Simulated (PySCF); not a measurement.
Cm⁹¹⁺: fine-structure interval

Cm⁹¹⁺ [He] 2s2 2p1 [2p1/2^1, M_J = 1/2] → Cm⁹¹⁺ [He] 2s2 2p1 [2p3/2^1, M_J = 3/2], as a difference of total energies. All numbers are calculated (PySCF 2.14, the two-component X2C-1e Hamiltonian, in an uncontracted even-tempered set (16 s from 96 bohr⁻², ratio 2.4; 14 p from 120 bohr⁻², ratio 2.4; 5 d from 390 bohr⁻², ratio 2.6; 4 f from 590 bohr⁻², ratio 2.6)). Correlated levels: nothing frozen; the 26 highest virtual spinors dropped. "Screened" scales the spin-orbit matrix elements by Boettger's factors to mimic the two-electron term; Breit and QED terms are absent.

| method | fine-structure interval (cm⁻¹) |
| --- | --- |
| GHF (screened spin-orbit) | 40930000 |
| GMP2 (screened spin-orbit) | 40902000 |
| GHF (bare spin-orbit) | 42025000 |
